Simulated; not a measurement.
**CH7GeOSi+: structure from calculated spectroscopic constants**

These gas-phase data were calculated for one isomer of CH7GeOSi+ at PBE-D3(BJ)/def2-SVP (harmonic, unscaled wavenumbers; equilibrium rotational constants with average atomic masses):

```
rotational constants            : 19.27, 1.113, 1.074 GHz
all wavenumbers above 1500 cm⁻¹ : 3109, 3051, 2964, 2231, 2176, 2166, 2130
```

Candidates:

(1) `C[SiH+][O][GeH3]`, a singlet
(2) `[CH2]1[SiH2][OH+][GeH2]1`, a singlet

Problem. Assign the data to one candidate and say why.

Solution. Candidate (1). No mode falls between 3300 and 4000 cm⁻¹, where the O–H stretch of (2) would stand.

The same quantities for all candidates:

|  | rotational constants (GHz) | wavenumbers above 1500 cm⁻¹ | E above the lowest, PBE-D3(BJ)/def2-SVP (kcal/mol) |
| --- | --- | --- | --- |
| (1) | 19.27, 1.113, 1.074 | 3109, 3051, 2964, 2231, 2176, 2166, 2130 | 4.6 |
| (2) | 7.536, 2.49, 1.994 | 3677, 3105, 3032, 2261, 2231, 2171, 2134 | 0.0 |

Harmonic stretches to hydrogen usually lie a few per cent above observed fundamentals. Each candidate is one conformer. Programs: an electronic-structure code.

Run times: 4 timed runs behind this (inputs of 11 atoms) needed 12 s to 2 min of wall time each, on 2 threads of Intel Xeon Platinum 8259CL (Skylake/Cascade Lake). Launch command: `dft run input.yaml --threads 2 --pin off --max-ram 4350MiB --events-out events.jsonl --progress --plain --runs-dir runs`. The hosts were shared, and the program was a development build.
